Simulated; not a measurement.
Reactions of `C[NH][In]([CH3])[F]`.

Computed with an electronic-structure code on PBE0-D4/def2-TZVP structures; ΔE is electronic, products minus reactants. CCSD(T)/CBS adds triple-zeta CCSD(T) − MP2 to the extrapolated MP2 energy (def2 sets, frozen cores). This one scheme is used for every species, atoms too. DFT in def2-TZVPP. No spin–orbit coupling; open shells (•) take unrestricted orbitals. Spin–orbit coupling would lower the free atoms: a little for C, F; strongly for In. Elements past krypton have def2 core potentials. For In, Se, Sn, Te outer-core shells are correlated without core-valence functions, so the limit isn't a true one: a few kJ/mol of doubt a bond, and 10 to 20 or more in all where bonds break to atoms. Scalar relativity is left out up to krypton. Each species was taken in one conformer, which may not be the lowest. Close contacts that the SMILES don't draw, and that count in the energies: O···In 2.38 Å in `[CH3][In]([F])[O][Si](O)(O)O`.

| reaction | ωB97M-V (kJ/mol) | MP2/CBS(def2) (kJ/mol) | CCSD/CBS(def2) (kJ/mol) | B2PLYP (kJ/mol) | CCSD(T)/CBS(def2) (kJ/mol) |
| --- | --- | --- | --- | --- | --- |
| `C[NH][In]([CH3])[F]` + `OC(F)[TeH]` → `[CH3][In]([F])[TeH]` + `CNC(O)F` | -153 | -148 | -151 | -148 | -146 |
| `C[NH][In]([CH3])[F]` → 2 C• + F• + 7 H• + In• + N• | 4164 | 4225 | 4110 | 4107 | 4173 |
| `C[NH][In]([CH3])[F]` + orthosilicic acid → `[CH3][In]([F])[O][Si](O)(O)O` + CH₃NH₂ | -71 | -70 | -69 | -61 | -72 |
| `C[NH][In]([CH3])[F]` + H₂ → `C[NH][InH][CH3]` + H–F | 54 | 60 | 53 | 58 | 55 |
| `C[NH][In]([CH3])[F]` + silanol → `[CH3][In]([F])[O][SiH3]` + CH₃NH₂ | -38 | -36 | -39 | -39 | -39 |
| `C[NH][In]([CH3])[F]` + H₂Te → `[CH3][In]([F])[TeH]` + CH₃NH₂ | -118 | -126 | -120 | -120 | -119 |
| `C[NH][In]([CH3])[F]` + `B[SeH]` → `B[Se]C` + `C[NH][InH][F]` | 25 | 31 | 30 | 27 | 29 |
| `C[NH][In]([CH3])[F]` + H₂O → `[CH3][In]([OH])[F]` + CH₃NH₂ | -18 | -11 | -13 | -21 | -13 |
| `C[NH][In]([CH3])[F]` + `[NH2][AlH][OH]` → `[CH3][In]([OH])[F]` + `C[NH][AlH][NH2]` | 34 | 38 | 37 | 34 | 36 |
| `C[NH][In]([CH3])[F]` + `[CH3][SnH]([OH])[OH]` → `C[O][SnH]([CH3])[OH]` + `C[NH][InH][F]` | 86 | 104 | 92 | 89 | 93 |

Largest T1 diagnostic: 0.016, for `C[NH][InH][F]`.

Wall-clock times of runs on species here (2 to 14 atoms): PBE0-D4/def2-TZVPP single point (22 runs), 0.05 to 47 s each on 2 to 4 threads, plus one NVIDIA H100 GPU for 2 of the runs; PBE0-D4/def2-TZVP vibrational analysis (20 runs), 0.15 s to 4.1 min each on 2 to 4 threads, plus one NVIDIA H100 GPU for 3 of the runs. They ran on various AMD EPYC, Arm Neoverse and Intel Xeon processors (where recorded). Some hosts and some GPUs were shared, so the times are rough. The program was a development build.
